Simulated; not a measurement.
Species: Og. Configuration: [Rn] 5f14 6d10 7s2 7p6 (a chosen configuration; the ground configuration is not known).

Calculated with a radial shooting solver on a logarithmic mesh with Libxc functionals: Dirac Kohn-Sham, SOGGA, spin-unpolarised, spherical densities, point nucleus.

Energy parts (hartree):
total: -55184.4105
kinetic: 88762.6021
electron-nucleus: -162293.2274
Hartree: 19125.2651
exchange-correlation: -779.0502

Orbitals (lengths in bohr, moments of r in powers of bohr; <r^-3> diverges for s and p1/2; r(90%) holds 90 % of the orbital's charge):
orbital  occ.  eigenvalue (hartree)   <1/r>      <r^4>  r(90%)  <r^-3>
1s1/2       2             -8260.860   229.6  4.173e-08  0.0168       -
2s1/2       2             -1728.366   62.81  4.793e-06  0.0583       -
2p1/2       2             -1673.673   62.07  2.452e-06  0.0487       -
2p3/2       4             -1124.183   30.62  9.237e-06  0.0685   91020
3s1/2       2             -468.6404   21.22  0.0001779   0.143       -
3p1/2       2             -445.2297   20.93  0.0001433   0.136       -
3p3/2       4             -310.8410   12.57  0.0003714   0.173   25410
3d3/2       4             -280.2699   12.47  0.0002205   0.152    4622
3d5/2       6             -259.3667   11.44  0.0002758   0.161    2920
4s1/2       2             -137.9110   8.819   0.003341   0.296       -
4p1/2       2             -126.9569   8.632   0.003218   0.294       -
4p3/2       4             -87.95996   5.817   0.007221   0.359    7642
4d3/2       4             -72.90141   5.650   0.006696   0.354    1374
4d5/2       6             -67.11207   5.278   0.008018   0.371   833.1
4f5/2       6             -47.43635   5.073   0.006277   0.350   230.5
4f7/2       8             -45.70378   4.935   0.006821   0.358   206.3
5s1/2       2             -38.15814   4.042    0.04654   0.569       -
5p1/2       2             -33.26809   3.898    0.05044   0.582       -
5p3/2       4             -21.64499   2.816     0.1103   0.707    2275
5d3/2       4             -15.12301   2.621     0.1383   0.750   376.7
5d5/2       6             -13.57703   2.467     0.1661   0.785   223.5
5f5/2       6              -5.74745   2.138     0.2862   0.902   49.27
5f7/2       8              -5.38831   2.081     0.3140   0.923   43.41
6s1/2       2              -8.18152   1.838     0.6972    1.12       -
6p1/2       2              -6.31410   1.715     0.8834    1.19       -
6p3/2       4              -3.53484   1.261      2.198    1.49   514.7
6d3/2       4              -1.42907   1.037      4.992    1.83   64.07
6d5/2       6              -1.17414  0.9659      6.523    1.96   36.17
7s1/2       2              -1.01887  0.7443      18.66    2.55       -
7p1/2       2              -0.53981  0.6296      37.24    3.04       -
7p3/2       4              -0.19870  0.4246      169.8    4.43   51.06

The highest occupied level is 7p3/2 at -5.407 eV. The density falls to 0.001 e/bohr^3 at r = 4.85 bohr. Summed over all electrons, <r^2> = 98.56 bohr^2, which gives a Langevin (diamagnetic) susceptibility term of -78.1 x 10^-6 cm^3/mol.

Time and hardware: the run behind this took 0.29 s of wall time on one thread (processor not recorded).
